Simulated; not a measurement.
`[F][Zn][Cl]` + HBr → `[F][Zn][Br]` + HCl  (ligand exchange at a Zn–Cl bond)

Gas-phase electronic energies from the program, PBE0-D4/def2-TZVP geometries. CCSD(T)/CBS is the MP2 limit (def2-TZVPP, def2-QZVPP) plus CCSD(T) − MP2 in def2-TZVPP, frozen cores. This one scheme is used for every species. For Br outer-core shells are correlated without core-valence functions, which leaves a few kJ/mol of doubt a bond. Scalar relativity is left out up to krypton.

| species | CCSD(T)/CBS(def2) energy (Eh) |
| --- | --- |
| `[F][Zn][Cl]` | -2338.03728 |
| HBr | -2573.91920 |
| `[F][Zn][Br]` | -4451.58211 |
| HCl | -460.38127 |

Question: Work out ΔE.

Answer: ΔE = (-4451.58211) + (-460.38127) − (-2338.03728) − (-2573.91920) = -0.00690 Eh = -18.1 kJ/mol.

Question: What do rigid-rotor, harmonic-oscillator terms from PBE0-D4/def2-TZVP frequencies (298.15 K, 1 bar) make of the CCSD(T)/CBS value? (Best estimate.)

Answer: Computed: ΔZPE = +1.1 kJ/mol, ΔH = -16.6 kJ/mol, ΔS = 0 J/(mol·K), ΔG = -16.5 kJ/mol.

Largest T1 diagnostic among the species: 0.016.

From BLYP to BHLYP (50 % exact exchange), in def2-TZVPP and without D4, ΔE moves by −3.6 kJ/mol. At CCSD(T), def2-SVP lies −3.7 kJ/mol from the extrapolated value and def2-TZVPP +2.0 kJ/mol.

Wall-clock times of runs on species here (2 to 3 atoms): CCSD(T)/def2-SVP single point (2 runs), 0.1 to 0.45 s each on 2 threads; PBE0-D4/def2-TZVP vibrational analysis (4 runs), 1.5 to 23 s each on 2 to 4 threads. They ran on AMD EPYC 7R13 or Arm Neoverse V1 (where recorded). Some hosts were shared, and the program was a development build.
